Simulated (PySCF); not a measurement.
**How exact exchange moves a shielding**

Molecule: SMILES [SiH3]C[SiH2][GeH3], CH10GeSi2.

Mapped SMILES: `[SiH3:1][CH2:2][SiH2:3][GeH3:4]`. Each H is labelled by its parent atom.

GIAO shieldings (ppm, equivalent atoms averaged) in PySCF 2.14.0 with density-fitted response routines on the PBE0-D3(BJ)/def2-SVP geometry, basis pcSseg-1, gas phase, non-relativistic:

| functional | exact exchange (%) | σ(Si3) | σ(Si1) | σ(Ge4) |
| --- | --- | --- | --- | --- |
| BLYP | 0 | 382.4 | 395.6 | 1599.4 |
| BP86 | 0 | 394.6 | 404.3 | 1621.6 |
| PBE | 0 | 397.0 | 406.0 | 1627.7 |
| B3LYP | 20 | 396.6 | 406.9 | 1640.9 |
| PBE0 | 25 | 413.7 | 419.5 | 1676.4 |
| mPW1PW91 | 25 | 411.1 | 417.2 | 1666.8 |
| HF | 100 | 450.1 | 453.3 | 1792.0 |

Problem. Fit each shielding as a line in the percentage of exact exchange.

Solution. σ(Si3) = 392.1 + 0.59 x (rms 5.9 ppm); σ(Si1) = 402.1 + 0.52 x (rms 4.1 ppm); σ(Ge4) = 1617.8 + 1.77 x (rms 10.9 ppm). The functionals also differ in their semilocal parts, which the line can't hold; Hartree–Fock has no correlation at all.

Problem. What does the line predict for BHandHLYP (50 %), and what does the run give?

Solution. σ(Si3): 421.6 predicted, 416.5 computed; σ(Si1): 428.1 predicted, 423.7 computed; σ(Ge4): 1706.3 predicted, 1700.2 computed ppm.

Timing: 8 timed runs behind this (inputs of 14 atoms) took 11 to 23 s of wall time each (median 17 s), on one thread of Arm Neoverse V1. Among them: HF/pcSseg-1 NMR shielding, 11 s; mPW1PW91/pcSseg-1 NMR shielding, 17 s; BLYP/pcSseg-1 NMR shielding, 23 s; PBE/pcSseg-1 NMR shielding, 23 s. Each time covers all that its run computed. The hosts were shared with other jobs, which can slow a run.
